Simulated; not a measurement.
Reactions of CH₃AuS, SMILES `C[S][Au]`.

Program: an electronic-structure code. Geometries: PBE0-D4/def2-TZVP. ΔE: electronic, gas phase. CCSD(T)/CBS is the MP2 limit (def2-TZVPP, def2-QZVPP) plus CCSD(T) − MP2 in def2-TZVPP, frozen cores. This one scheme is used for every species, atoms too. Open shells (•) are unrestricted, without spin–orbit coupling. Spin–orbit coupling would lower the free atoms: a little for C, S. Elements past krypton have def2 core potentials. Bonds to Au, Ge, Sb are less sure, by a few kJ/mol each and by 10 to 20 or more in all where they break to atoms, as the def2 sets lack core-valence functions. Scalar relativity is left out up to krypton. One conformer a species, not always the lowest.

Task: Order these by ΔE at CCSD(T)/CBS, lowest first. (Best estimate.)
A. `C[S][Au]` + `CO[SiH2]S` → `C[O][Au]` + `CS[SiH2]S`
B. `C[S][Au]` + `[NH2][GeH2][F]` → `C[NH][GeH2][F]` + `[SH][Au]`
C. `C[S][Au]` + `NCF` → `[F][Au]` + `CSCN`
D. `C[S][Au]` + `[SbH3]` → `[AuH]` + `C[S][SbH2]`
E. `C[S][Au]` → `[CH2]` (triplet) + `[SH][Au]`
F. 2 `C[S][Au]` → `[Au][Au]` + `CSSC`
G. `C[S][Au]` → Au• + C• + 3 H• + S•
H. `C[S][Au]` + H₂ → `[AuH]` + CH₃SH

Result: D (-17.7 kJ/mol), F (-6.0 kJ/mol), H (+8.1 kJ/mol), B (+26.0 kJ/mol), C (+149.1 kJ/mol), A (+181.2 kJ/mol), E (+421.1 kJ/mol), G (+1854.2 kJ/mol).

Largest T1 diagnostic: 0.033, for `C[O][Au]`, so its coupled-cluster energy is less sure.

Wall times of runs on species here (2 to 11 atoms): PBE0-D4/def2-TZVPP single point (18 runs), 0.05 to 9.5 s each on 2 to 4 threads; PBE0-D4/def2-TZVP vibrational analysis (18 runs), 0.15 s to 9.3 min each on 2 to 4 threads, plus one NVIDIA H100 GPU for one of the runs. They ran on various AMD EPYC, Arm Neoverse and Intel Xeon processors (where recorded). Some hosts and some GPUs were shared, and the program was a development build.
